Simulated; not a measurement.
All-electron atom: Es LXIII in [Kr] 4d1. Calculated with a radial shooting solver on a logarithmic mesh with Libxc functionals: non-relativistic Kohn-Sham, PBE, spin-polarised, spherical densities, point nucleus; open shells are filled with parallel spins first (spin-orbit coupling, left out, can overturn this in heavy ions); relativity is left out, which matters for an element this heavy.

Normalised radial functions P(r) = r R(r), r in bohr:

r           4p up    4d up
0.002048   0.0220   0.0003
0.002327   0.0280   0.0005
0.002645   0.0356   0.0007
0.003006   0.0452   0.0010
0.003417   0.0572   0.0015
0.003852   0.0711   0.0021
0.004378   0.0895   0.0030
0.004976   0.1121   0.0043
0.005656   0.1399   0.0061
0.006428   0.1738   0.0088
0.007306   0.2146   0.0125
0.008303   0.2633   0.0178
0.009362   0.3169   0.0247
0.01064    0.3829   0.0348
0.01209    0.4581   0.0487
0.01374    0.5419   0.0677
0.01562    0.6324   0.0935
0.01775    0.7266   0.1280
0.02002    0.8135   0.1704
0.02275    0.8979   0.2289
0.02586    0.9642   0.3037
0.02939    1.0001   0.3974
0.0334     0.9916   0.5116
0.03796    0.9236   0.6467
0.0428     0.7942   0.7902
0.04865    0.5777   0.9553
0.05529    0.2799   1.1218
0.06284   -0.0866   1.2724
0.07142   -0.4922   1.3830
0.08118   -0.8893   1.4246
0.09153   -1.1972   1.3727
0.104     -1.3887   1.1933
0.1182    -1.3741   0.8684
0.1344    -1.1113   0.3999
0.1527    -0.6016  -0.1825
0.1736     0.0967  -0.8183
0.1973     0.8702  -1.4215
0.2224     1.5324  -1.8717
0.2528     2.0350  -2.1504
0.2873     2.2313  -2.1761
0.3266     2.1050  -1.9596
0.3712     1.7302  -1.5706
0.4218     1.2398  -1.1146
0.4756     0.7967  -0.7179
0.5406     0.4283  -0.3909
0.6144     0.1944  -0.1814
0.6983     0.0730  -0.0703
0.7936     0.0222  -0.0223
0.902      0.0053  -0.0056
1.017      0.0011  -0.0012
1.156      0.0002  -0.0002
1.314      0.0000  0.0000
1.493      0.0000  0.0000

4p up: eigenvalue -4234.4 eV, 2 radial nodes at r = 0.0611, 0.171 bohr, <r> = 0.292 bohr, 90 % of the charge inside 0.414 bohr. 4d up: eigenvalue -3999.5 eV, 1 radial node at r = 0.147 bohr, <r> = 0.278 bohr, 90 % of the charge inside 0.402 bohr.

Time and hardware: the run behind this took 0.2 s of wall time on one thread (processor not recorded).
